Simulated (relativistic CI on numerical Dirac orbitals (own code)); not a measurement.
Calculated at this level of theory: Dirac-Coulomb-Breit CI, separate exchange-only KLI orbitals for each configuration, model QED, unscaled Slater integrals (own radial code, finite nucleus).

The strongest absorption lines from the ground level of an ion, among the configurations computed and to levels below about 525 eV (vacuum wavelength in Å, gf): 58.642 (0.13), 63.167 (2.4), 65.758 (14), 69.502 (0.17), 82.693 (0.35), 89.864 (0.0031).

Which ion is it?
A. Es21+
B. Bk19+
C. Es23+
D. Md23+

A. Es21+ has 78 electrons and the ground level 5s2.5p6.5d10 1S_0; the strongest line goes to 5s2.5p6.5d9.5f 1P°_1. The pattern of lines fixes the number of electrons, and along that sequence the line energies rise steadily with the charge (about as its square where n changes within one kind of shell, about linearly where n is kept but much faster in heavy ions where fine structure, which grows about as Z⁴, sets the gap, and irregularly where shells cross), which fixes Z. Configurations outside the model, such as inner-shell arrays, can give stronger lines. At this charge energies of transitions that change n are usually good to better than 1 %, and those within a shell (Δn = 0) to a few per cent.

LS names give the leading component of a level, which can be under half, so a name can repeat, a term be missing and a line seem to break the LS rules.

Time and hardware: the run behind this needed 1.3 s (wall time) on one thread of Arm Neoverse N1. The host was shared with other jobs.
